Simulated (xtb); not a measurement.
The aim was a calculation of O2Ti (SMILES [O]=[Ti]=[O]), singlet, at a GFN2-xTB geometry (such geometries of metal compounds can be far from the true shape), atoms displaced at random by about 0.06 Å a coordinate with xtb with GFN2-xTB.

Input for xtb:
```
$ xtb mol.xyz --gfn 2 --chrg 0 --uhf 0 --opt --alpb dso --json

# file mol.xyz
3

Ti     0.12191814     0.03858970     0.28335298
O      0.71316965     0.14092099    -1.35085077
O     -1.33995527    -0.20004707     0.52455870
```

It wrote (shortened):

```
   ID    Z sym.   atoms
    1   22 Ti     1
    2    8 O      2, 3

           -------------------------------------------------
          |                Calculation Setup                |
           -------------------------------------------------

########################################################################
[ERROR] Program stopped due to fatal error
-2- Could not setup defaults
-1- solv_model_loadInternalParam: solvent: 'dso' is not parametrized
########################################################################
```

What went wrong, and how is it mended?

The solvent name is misspelt. The program stops before any SCF cycle: `-1- solv_model_loadInternalParam: solvent: 'dso' is not parametrized`. Mend: a solvent from the ALPB list, or none as in the mended run.
```diff
-$ xtb mol.xyz --gfn 2 --chrg 0 --uhf 0 --opt --alpb dso --json
+$ xtb mol.xyz --gfn 2 --chrg 0 --uhf 0 --opt --json
```
The mended run converges to -9.64778 Eh.
